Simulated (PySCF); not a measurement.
diphosphane (H4P2), singlet, at a GFN2-xTB geometry.

PySCF was given this input:
```python
from pyscf import gto, scf, dft, solvent

mol = gto.Mole()
mol.atom = '''
    P    -0.95749764   -0.49162795   -0.02783059
    P     0.95749764    0.49162795    0.02783059
    H    -1.49803048    0.29857828    0.98717514
    H    -1.46569209    0.34914249   -1.01862913
    H     1.46569209   -0.34914249    1.01862913
    H     1.49803048   -0.29857828   -0.98717514
'''
mol.basis = 'def2-svp'
mol.verbose = 4
mol.build()

mf = dft.RKS(mol)
mf.xc = 'pbe'
mf = mf.PCM()
mf.with_solvent.method = 'IEF-PCM'
mf.with_solvent.eps = 7.4257
mf.with_solvent.vdw_scale = 1.0
mf.kernel()
mf.analyze()
```

Problem. What does this run give for the HOMO-LUMO gap, HOMO energy, total energy, nuclear repulsion energy?

Solution. 
The HOMO-LUMO gap is 5.44 eV and the HOMO energy comes out as -5.29 eV. The total energy is -684.5527 Eh. The nuclear repulsion energy comes out as 91.2261 Eh.
